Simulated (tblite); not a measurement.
A tight-binding relaxation on `N#Cc1nccc2ccccc12`.

Computed with GFN2-xTB geometry optimisation, gas phase (tblite 0.8.0). Start geometry: from a force field or distance geometry. The input is one job of a driver script: a line of settings, then coordinates in Å.

Input:
```
{"job": {"kind": "relax", "xc": "GFN2-xTB", "basis": "xTB"}, "charge": 0, "multiplicity": 1}
N      0.854500     3.978100    -0.310900
C      0.990100     2.837200    -0.212900
C      1.137700     1.401500    -0.069300
N      2.415300     0.982800     0.015000
C      2.606800    -0.352700     0.155300
C      1.573900    -1.275800     0.178700
C      0.258000    -0.822200     0.078200
C     -0.808500    -1.728200     0.116300
C     -2.128100    -1.290900     0.014200
C     -2.403800     0.069100    -0.112900
C     -1.349900     0.984300    -0.150800
C     -0.002800     0.554100    -0.048500
H      3.640400    -0.664800     0.232700
H      1.815300    -2.331600     0.281200
H     -0.634700    -2.792400     0.215500
H     -2.954500    -2.001800     0.050200
H     -3.425700     0.422500    -0.191300
H     -1.592800     2.037200    -0.252400
```

Output:
```
step      E/eV     max force
  0    -823.30458    1.769
  1    -823.41029    1.487
  2    -823.40757    2.269
  3    -823.43396    0.341
  4    -823.44056    0.344
  5    -823.44746    0.268
  6    -823.45317    0.171
  7    -823.45498    0.137
  8    -823.45735    0.129
  9    -823.45849    0.094
... (12 lines left out)
 22    -823.46453    0.036
 23    -823.46467    0.029
 24    -823.46480    0.031
 25    -823.46496    0.035
 26    -823.46511    0.026
 27    -823.46521    0.018
 28    -823.46528    0.015
 29    -823.46533    0.014
 30    -823.46537    0.013
 31    -823.46539    0.009
```

«max force» is the largest atomic force in eV/Å.

**Question.** From which step on does the largest force stay under 0.1 eV/Å, and how much energy is left to gain from there?

**Answer.** From step 9 (0.094 eV/Å), 6.9 meV above the end.

Summary of the converged run: energy lowered by 3.7 kcal/mol over 31 steps; largest atomic force 0.009 eV/Å at the end.

**Question.** Give the final coordinates.

**Answer.** 0.050 Å rms from the input after alignment:
```
atom  x, y, z in Å
N1     0.7516    3.9190   -0.3141
C2     0.9403    2.7940   -0.2055
C3     1.1373    1.3928   -0.0721
N4     2.3773    0.9690    0.0218
C5     2.5975   -0.3411    0.1476
C6     1.5968   -1.2788    0.1842
C7     0.2545   -0.8578    0.0862
C8    -0.8396   -1.7481    0.1154
C9    -2.1171   -1.2733    0.0164
C10   -2.3621    0.1042   -0.1155
C11   -1.3256    0.9952   -0.1482
C12    0.0018    0.5333   -0.0476
H13    3.6401   -0.6194    0.2197
H14    1.8228   -2.3294    0.2868
H15   -0.6451   -2.8059    0.2164
H16   -2.9531   -1.9566    0.0392
H17   -3.3806    0.4540   -0.1921
H18   -1.5055    2.0552   -0.2503
```

Hardware: one thread of an Intel Xeon 6975P-C, no GPU, shared host with 192 logical CPUs at a one-minute load of 62. Cost: 0.22 s.
Labels such as C1 count atoms from 1, the log's own numbers from 0.
